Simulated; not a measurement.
Reaction (formal exchange of groups at the Si–C bond): `NC([SiH3])S` + `C=N[SiH2]Cl` → `C=N[SiH]([SiH3])Cl` + `NCS`

Gas-phase electronic energies from the program, PBE0-D4/def2-TZVP geometries. CCSD(T)/CBS adds triple-zeta CCSD(T) − MP2 to the extrapolated MP2 energy (def2 sets, frozen cores). DFT in def2-TZVPP. B3LYP here is the variant with VWN-RPA as its local correlation; programs differ in this. One conformer a species, not always the lowest.

`NC([SiH3])S`:

Z-matrix (Å, degrees):
```
C
Si 1 1.891
S 1 1.812 2 108.7
N 1 1.449 2 110.9 3 122.4
H 1 1.102 2 108.9 3 -110.2
H 2 1.492 1 109.9 3 -173.6
H 2 1.484 1 109.5 3 66.7
H 2 1.485 1 109.0 3 -54.3
H 3 1.345 1 96.6 2 59.7
H 4 1.013 1 111.0 2 62.9
H 4 1.014 1 111.0 2 -176.3
```

`C=N[SiH2]Cl`:

Cartesian coordinates in Å:
```
C 0.512 1.420 0.265
N -0.415 0.743 -0.247
Si -0.566 -0.971 -0.303
Cl 1.009 -1.956 0.602
H 1.386 0.981 0.766
H 0.478 2.515 0.227
H -1.803 -1.348 0.412
H -0.600 -1.384 -1.722
```

`C=N[SiH]([SiH3])Cl`:

Z-matrix (Å, degrees):
```
Si
N 1 1.725
Cl 1 2.077 2 112.7
Si 1 2.338 2 108.3 3 119.4
H 1 1.482 2 107.2 3 -117.2
C 2 1.258 1 128.2 3 -4.5
H 4 1.487 1 108.8 2 -60.0
H 4 1.486 1 109.4 2 -179.4
H 4 1.486 1 110.5 2 60.3
H 6 1.095 2 120.1 1 -178.5
H 6 1.099 2 123.8 1 1.7
```

`NCS`:

Z-matrix (Å, degrees):
```
C
S 1 1.811
N 1 1.444 2 112.7
H 1 1.097 2 107.3 3 -128.3
H 1 1.092 2 104.7 3 117.9
H 2 1.342 1 96.7 3 83.9
H 3 1.012 1 111.0 2 -65.0
H 3 1.014 1 110.4 2 175.5
```

CCSD(T)/CBS gives -3.5 kJ/mol.

(1) Another level gave -14.6 kJ/mol. Which?
A. B3LYP-D4/def2-TZVPP
B. CCSD/def2-TZVPP
C. PBE0/def2-TZVPP
D. ωB97M-V/def2-TZVPP

Largest T1 diagnostic among the species: 0.013.

Answers

(1) C. PBE0 -14.6, B3LYP-D4 -8.1, ωB97M-V 0.5, CCSD/def2-TZVPP -3.6 kJ/mol.

CCSD(T)/CBS has its own doubt, a few kJ/mol and more with outer-core shells, so smaller differences from it don't rank the levels.

Wall times of runs on species here (8 to 11 atoms): PBE0-D4/def2-TZVPP single point (4 runs), 1.8 to 4.5 s each on 2 to 4 threads; B97M-V/def2-TZVPP single point (2 runs), 6 to 12 s each on 2 threads; PBE0-D4/def2-TZVP relaxation (4 runs), 16 to 38 s each on 2 to 4 threads; CCSD(T)/def2-TZVPP single point (4 runs), 24 s to 2.7 min each on 2 to 4 threads. They ran on various Arm Neoverse processors. The hosts were shared, so the times are rough. The program was a development build.
